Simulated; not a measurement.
A geometry relaxed with B3LYP-D3(BJ)/def2-TZVP, charge 0, multiplicity 1:

```xyz
14

H      1.2473    -0.6787    -1.7348
H      1.1197     0.7191     1.0390
C      1.6229     0.3211     0.1647
C     -2.6751    -0.0508     0.1875
H     -2.9426    -1.1097     0.1212
H     -1.1393    -0.8123    -1.5746
H      3.4946     0.0155    -0.7726
O     -1.2673     0.1151     0.2737
H     -3.0812     0.4815    -0.6779
C      2.9543     0.4014     0.0843
H     -3.0956     0.3697     1.0978
C     -0.5571    -0.3559    -0.7800
C      0.7773    -0.2703    -0.8485
H      3.5419     0.8543     0.8711
```

Question: Write the SMILES of this molecule.

Answer: `C=C/C=C\OC`
